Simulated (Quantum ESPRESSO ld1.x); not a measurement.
Q: All-electron atom: Fr+ in [Hg] 6p4 6d2 (not the ground configuration). Calculated with ld1.x of Quantum ESPRESSO 7.5: Dirac Kohn-Sham, BLYP, spin-unpolarised, spherical densities, point nucleus; open shells fill j = l - 1/2 first. Some entries of the table are withheld. Estimate them.

orbital,occ.,eigenvalue (eV),<r> (bohr),<1/r> (bohr^-1)
1s1/2,2,-101231.566,0.01479,111.6
2s1/2,2,(1),0.06144,27.89
2p1/2,2,-17811.396,0.05010,27.80
2p3/2,4,-14900.374,0.05966,21.37
3s1/2,2,-4572.576,(2),10.19
3p1/2,2,-4257.005,0.1506,10.09
3p3/2,4,-3596.458,0.1679,8.398
3d3/2,4,-3087.997,0.1453,8.301
3d5/2,6,-2950.414,0.1505,7.941
4s1/2,2,-1114.056,0.3499,4.351
4p1/2,2,-974.617,0.3495,4.238
4p3/2,4,-807.482,0.3850,3.654
4d3/2,4,-582.911,0.3850,3.467
4d5/2,6,-551.834,0.3960,3.340
4f5/2,6,-258.227,0.3945,3.043
4f7/2,8,-250.607,0.4002,2.996
5s1/2,2,-231.718,0.7501,1.876
5p1/2,2,-180.547,0.7889,1.760
5p3/2,4,-144.661,0.8715,1.546
5d3/2,4,-70.991,1.014,1.303
5d5/2,6,-66.000,1.047,1.257
6s1/2,2,-38.131,1.732,0.7578
6p1/2,2,(3),1.982,0.6553
6p3/2,2,(4),2.234,0.5727
6d3/2,2,-6.270,3.585,0.3529
6d5/2,0,-5.963,3.724,0.3389

A: 
(1) 2s1/2 eigenvalue (eV): -18508.860
(2) 3s1/2 <r> (bohr): 0.1598
(3) 6p1/2 eigenvalue (eV): -24.885
(4) 6p3/2 eigenvalue (eV): -19.790

The run behind this took 1.6 s of wall time on one thread (processor not recorded).
